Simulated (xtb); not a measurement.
The aim was a calculation of Cl$_{4}$Hf, charge +1, doublet, geometry from GFN2-xTB (such geometries of metal compounds can be far from the true shape) (the multiplicity is a formal guess) with GFN2-xTB (xtb 6.7.1).

The xtb input:
```
$ xtb mol.xyz --gfn 2 --chrg 1 --uhf 1 --json

# file mol.xyz
6

Hf    0.08059217    0.15974524   -0.31583395
Cl    1.88800078   -1.40121046   -0.41401023
Cl    0.89132428    0.80531236    1.70529365
Cl   -1.81572992    1.54446166    0.13078682
Cl   -1.30492670   -1.62513166   -0.08442056
```

What the program printed (banner, timings and long lists left out):

```
########################################################################
[ERROR] Program stopped due to fatal error
-2- reading geometry input 'mol.xyz' failed
-1- Error: Atom number missmatch in xyz file
 --> mol.xyz:1:1
  |
1 | 6
  | ^ found 5 atoms in input
  |
########################################################################
```

**Question.** Why isn't this the intended calculation, and what should change?

**Answer.** The first line of the XYZ file counts one atom too many. The program stops before any SCF cycle: `-1- Error: Atom number missmatch in xyz file`. Mend: give the true count.
```diff
 # file mol.xyz
-6
+5
```
The mended run converges to -19.34469 Eh.
